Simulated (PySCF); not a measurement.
This PySCF input asks for the NMR shieldings of `[GeH3][C](/C=C(\C)F)([SiH3])[SiH3]`, C₄H₁₃FGeSi₂; the geometry comes from GFN2-xTB.

```python
import basis_set_exchange as bse
import numpy as np
from pyscf import gto, dft
from pyscf.prop import nmr

atoms = """
C     2.312024   -0.438900    1.054329
C     1.893940   -0.571357   -0.370359
F     2.923701   -0.980277   -1.174682
C     0.728159   -0.346495   -0.960982
C    -0.551931    0.110014   -0.355404
Si   -1.989760   -0.465365   -1.480405
Si   -0.509937    2.017942   -0.241301
Ge   -0.957311   -0.645553    1.439041
H     3.399143   -0.425019    1.098163
H     1.927695    0.483475    1.484238
H     1.957529   -1.280377    1.652607
H     0.716988   -0.482963   -2.036930
H    -1.735058    0.012936   -2.841512
H    -3.254980    0.081291   -0.988599
H    -2.049566   -1.930293   -1.483799
H     0.575794    2.433919    0.652950
H    -0.269076    2.569464   -1.574546
H    -1.786255    2.499297    0.291046
H    -0.663237   -2.118746    1.495722
H    -2.422377   -0.497892    1.732856
H    -0.254407   -0.008156    2.607097
"""
names = dict.fromkeys(["C", "F", "Si", "Ge", "H"], "pcSseg-1")
basis = {el: gto.basis.parse(bse.get_basis(n, elements=[el], fmt="nwchem")) for el, n in names.items()}
mol = gto.M(atom=atoms, basis=basis, charge=0, verbose=0)
mf = dft.RKS(mol, xc="PBE0")
mf.grids.level = 2
mf.grids.alignment = dft.numint.BLKSIZE   # the property module wants whole blocks of grid points
mf.conv_tol = 1e-9
mf.kernel()

calc = nmr.RKS(mf)   # GIAO
C = mf.mo_coeff
Co = C[:, mf.mo_occ > 0]
resp = mf.gen_response(singlet=True, hermi=2)
def vind(x):   # induced exchange potential for any number of trial vectors
    d = np.einsum("pi,xij,qj->xpq", C, 2 * x.reshape(-1, C.shape[1], Co.shape[1]), Co, optimize=True)
    return np.einsum("xpq,pi,qj->xij", resp(d - d.transpose(0, 2, 1)), C, Co, optimize=True).ravel()
mo1, _ = nmr.rhf.solve_mo1(calc, with_cphf=vind)
sigma = calc.kernel(mo1)
for i, s in enumerate(sigma):   # ppm
    print("%2d %-2s %9.2f" % (i, mol.atom_pure_symbol(i), np.trace(s) / 3))
```

Question: What does it print?

Answer: 
```
 0 C     167.32
 1 C      17.35
 2 F     249.56
 3 C      74.15
 4 C     194.84
 5 Si    403.68
 6 Si    421.16
 7 Ge   1533.04
 8 H      29.67
 9 H      29.37
10 H      29.32
11 H      26.18
12 H      27.59
13 H      27.64
14 H      27.59
15 H      27.62
16 H      27.77
17 H      27.66
18 H      27.81
19 H      27.94
20 H      27.55
```

These numbers come from an equivalent density-fitted implementation of the same equations, which agrees with the script to about 0.01 ppm for H and up to a few tenths of a ppm for heavy atoms, so last digits may differ.

Relativistic effects, spin–orbit coupling among them, are left out; they matter for Ge and for the light atoms bonded to it.

Size and cost of the density-fitted run: 239 basis functions, 2.2 min wall time on 1 thread of an Arm Neoverse N1, shared host; peak memory 1.2 GiB.
